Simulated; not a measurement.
Q: The mean radii <r> (bohr) of the occupied orbitals of an atom or ion are listed with their occupations. All-electron calculation, scalar-relativistic Kohn-Sham, RPBE, spin-polarised, spherical densities, point nucleus. Program: a radial shooting solver on a logarithmic mesh with Libxc functionals.

orbital  occ.       <r>
1s up       1  0.008997
1s down     1  0.008997
2s up       1   0.03798
2s down     1   0.03798
2p up       3   0.03967
2p down     3   0.03967
3s up       1   0.09999
3s down     1   0.09999
3p up       3    0.1118
3p down     3    0.1118
3d up       5    0.1037
3d down     5    0.1037
4s up       1    0.2135
4s down     1    0.2135
4p up       3    0.2447
4p down     3    0.2447
4d up       5    0.2531
4d down     5    0.2531
4f up       7    0.2393
4f down     7    0.2393
5s up       1    0.4188
5s down     1    0.4188
5p up       3    0.4929
5p down     3    0.4929
5d up       5    0.5531
5d down     5    0.5531
6s up       1    0.8350
6s down     1    0.8351
5f up       7    0.6403
5f down     7    0.6402
6p up       3     1.051
6p down     3     1.051
6d up       5     1.411
6d down     5     1.401
7s up       1     1.947
7s down     1     1.925
7p up       3     3.025
7p down     1     3.102

Name the element and its charge. Open shells, if any, are filled with parallel spins first.

A: Z = 116, livermorium, charge 0: Lv in [Rn] 5f14 6d10 7s2 7p4. The 1s radius gives Z: for a bare nucleus <r> = (2 gamma + 1)/(2Z) with gamma = sqrt(1 - (Z/c)^2), 0.0089 bohr for Z = 116, and screening makes it slightly larger (0.008997 here). The occupations add up to 116, and the charge is Z minus that.

Run time: the run behind this took 0.6 s of wall time on one thread (processor not recorded).
